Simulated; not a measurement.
Cu(AsH3)(SMe) (CH6AsCuS). Total charge 0; triplet. Geometry PBE0-D4/def2-SVP, that of the neutral singlet; atoms count from 1.

```xyz
10

Cu    0.0879    0.2821   -0.7177
As   -1.1858    2.1874   -0.6387
H    -2.6584    2.1146   -0.3037
H    -1.3208    3.0376   -1.8809
H    -0.8378    3.3078    0.3152
S     1.3037   -1.4800   -0.8938
C     1.1635   -2.2272    0.7683
H     1.5620   -1.5725    1.5581
H     1.7587   -3.1532    0.7707
H     0.1271   -2.4965    1.0225
```

At PBE0-D4/def2-TZVP a singlet of charge 0 lies 3.74 eV below the triplet at the same geometry.

Q: Estimate the Mulliken populations from the PBE0/def2-TZVP orbitals of the program.

A: 
```tsv
atom	charge (e)	spin (α − β)	d electrons
Cu1	-0.26	0.53	9.74
As2	0.04	0.16	–
H3	0.09	-0.01	–
H4	-0.04	0.24	–
H5	0.09	-0.01	–
S6	-0.04	0.99	–
C7	-0.15	-0.17	–
H8	0.11	0.09	–
H9	0.06	0.10	–
H10	0.10	0.09	–
```
Mulliken values depend strongly on the basis.

Q: Where does the spin sit?

A: Summed by element: Cu 0.53, As 0.16, H 0.49, S 0.99, C -0.17, of 2 unpaired in all. Largest on single atoms: S6 0.99, Cu1 0.53, H4 0.24.

Q: And the Mayer bond orders between heavy atoms (over 0.3)?

A: Cu1–As2 0.96 (2.29 Å); Cu1–S6 1.01 (2.15 Å); S6–C7 0.82 (1.83 Å).
